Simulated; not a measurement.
A set of 12 reactions (isomerisation), with CCSD(T)/CBS values in kJ/mol:

```json
{"reaction": "`N/C(F)=C/[SiH3]` → `C[SiH2]/N=C/F`", "ΔE": "-97.1"}
{"reaction": "`FC(F)CCC(F)F` → `C[C@H](F)[C@H](F)C(F)F`", "ΔE": "39.4"}
{"reaction": "`C1=NC[Se]1` → `C[Se]C#N`", "ΔE": "-72.7"}
{"reaction": "`CO/C(S)=C/N` → `CS/C=C(/N)O`", "ΔE": "-85.4"}
{"reaction": "`C[Si](N)(N)N` → `NCN[SiH2]N`", "ΔE": "214.8"}
{"reaction": "`[AlH2][CH]1N[SiH2]1` → `[SiH3][N]1[CH2][AlH]1`", "ΔE": "-73.7"}
{"reaction": "`[CH3][AlH][O]CS` → `C[CH2][Al]([OH])[SH]`", "ΔE": "-185.5"}
{"reaction": "`CC(C)[Si]Cl` → `[SiH3]/C=C\\CCl`", "ΔE": "102.1"}
{"reaction": "`CS[Si]O` → `O[SiH2]C=S`", "ΔE": "73.9"}
{"reaction": "`OC(F)(F)N[SiH3]` → `NC(F)(F)O[SiH3]`", "ΔE": "-37.3"}
{"reaction": "`FC[C]1=[CH][AlH]1` → `[CH3][Al]1[CH]=[C]1F`", "ΔE": "-56.2"}
{"reaction": "`C=C(N)CF` → `C/C=N/CF`", "ΔE": "11.3"}
```

Isolated molecules relaxed with PBE0-D4/def2-TZVP; ΔE leaves out vibrations. CCSD(T)/CBS adds triple-zeta CCSD(T) − MP2 to the extrapolated MP2 energy (def2 sets, frozen cores). This one scheme is used for every species. Double bonds are as drawn, so ΔE can hold a change between cis and trans. Functionals use def2-TZVPP. B3LYP here is the variant with VWN-RPA as its local correlation; programs differ in this. For Se outer-core shells are correlated without core-valence functions, which leaves a few kJ/mol of doubt a bond. Scalar relativity is left out up to krypton. One conformer a species, not always the lowest. Close contacts that the SMILES don't draw, and that count in the energies: S···Al 2.56 Å in `[CH3][AlH][O]CS`.

Question: Give the mean, mean absolute and largest difference (level minus CCSD(T)/CBS, kJ/mol) for: PBE-D4, r2SCAN-D4, PBE0-D4, B2PLYP, PBE0, B3LYP, HF/def2-TZVPP, MP2/def2-TZVPP, CCSD/def2-TZVPP, CCSD(T)/def2-TZVPP, MP2/def2-QZVPP, SCS-MP2/def2-QZVPP, MP2/CBS(def2), CCSD/CBS(def2). (Estimate.)

Answer: Computed: 
```csv
level,mean,mean absolute,largest
PBE-D4,5.5,9.9,20.3
r2SCAN-D4,1.7,5.2,12.8
PBE0-D4,5.1,8.3,18.6
B2PLYP,-2.6,3.4,-10.3
PBE0,4.1,8.0,17.5
B3LYP,-1.8,5.0,-13.1
HF/def2-TZVPP,-8.8,11.5,-35.2
MP2/def2-TZVPP,-2.0,3.5,-9.9
CCSD/def2-TZVPP,-1.9,3.1,-11.8
CCSD(T)/def2-TZVPP,-1.2,2.6,-6.5
MP2/def2-QZVPP,-1.3,3.6,-7.5
SCS-MP2/def2-QZVPP,-3.8,4.6,-13.8
MP2/CBS(def2),-0.7,3.8,-8.9
CCSD/CBS(def2),-0.7,1.6,-5.3
```

The largest T1 diagnostic in the set is 0.015, for `O[SiH2]C=S` (customary mark 0.02).

CCSD(T)/CBS is a level of theory with its own doubt, and the functionals carry their triple-zeta basis error, so these figures describe this set and don't rank the functionals.

Wall times of runs on species here (7 to 14 atoms): PBE-D4/def2-TZVPP single point (24 runs), 1.1 to 16 s each on 2 to 4 threads, plus one NVIDIA H100 GPU for 5 of the runs; r2SCAN-D4/def2-TZVPP single point (24 runs), 1.8 to 18 s each on 2 to 4 threads, plus one NVIDIA H100 GPU for 5 of the runs; CCSD(T)/def2-QZVPP single point, 31 s on one NVIDIA H100 GPU, with 2 threads; PBE0-D4/def2-TZVP vibrational analysis (16 runs), 85 s to 4.7 min each on 2 to 4 threads, plus one NVIDIA H100 GPU for 3 of the runs. They ran on various AMD EPYC, Arm Neoverse and Intel Xeon processors (where recorded). Some hosts and some GPUs were shared, and the program was a development build.
